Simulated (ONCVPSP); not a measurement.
# Building the ONCV potential for Pu (LDA (Perdew-Wang 92), scalar-relativistic).

ONCVPSP 4.0.1 input, shortened (lines: element, Z, core and valence counts, functional; n l f; lmax; l rc ep ncon nbas qcut; lloc lpopt rc5 dvloc0; l nproj debl; icmod fcfact rcfact), LDA (Perdew-Wang 92), scalar-relativistic:

```
  Pu 94.00   13    4  -001012      upf
    1    0    2.00
    2    0    2.00
    2    1    6.00
    3    0    2.00
    3    1    6.00
    3    2   10.00
    4    0    2.00
    4    1    6.00
    4    2   10.00
    4    3   14.00
    5    0    2.00
    5    1    6.00
    5    2   10.00
    5    3    6.00
    6    0    2.00
    6    1    6.00
    7    0    2.00
    3
    0    2.65    0.00    3    7    5.40
    1    2.60    0.00    3    6    5.80
    2    2.00    0.24    5    8    4.10
    3    1.75    0.00    4    9   11.80
    4    4    1.25    0.00
    0    2    2.20
    1    2    3.40
    2    2    2.60
    3    2    3.90
    1    0.30    0.00
```

In the d channel the program set the typed energies aside and used 0.050, 2.650 Ha.

Poles of the logarithmic derivatives, all-electron (AE) and pseudo (PS). Narrow ghost or core levels that the grid stepped over were put in at their known energies. s: poles at -1.7, 1.9 (AE) and -1.7, -0.3, 1.9 (PS) Ha. p: poles at -0.6, 3.3 (AE) and -0.6, 3.3, 4.2 (PS) Ha. d: poles at 2.5 (AE) and 2.5 (PS) Ha. f: poles at 0.6 (AE) and 0.6 (PS) Ha. Test radii: s 2.70, p 2.63, d 2.02, f 1.77 bohr.

* Cutoffs needed: 45 Ha and 52 Ha (the cutoffs (Ha) at which the residual kinetic energy of the hardest occupied pseudo-wave falls to 1 and 0.1 mHa per electron)
* Ghost test: ghosts flagged at negative energy: s at -7.7 eV; GHOST(+) flagged for p at 108.4 eV, d at 137.9 eV; a true bound ghost makes a file unfit for plane-wave use
* Configuration tests: 1 of 4 tests not solved or not reliable
* rms error of d²Exc/dni dnj: 5.87 mHa without and 1.30 mHa with the model core

Time and hardware: the ONCVPSP run behind this took 4.8 s on one thread (processor not recorded).
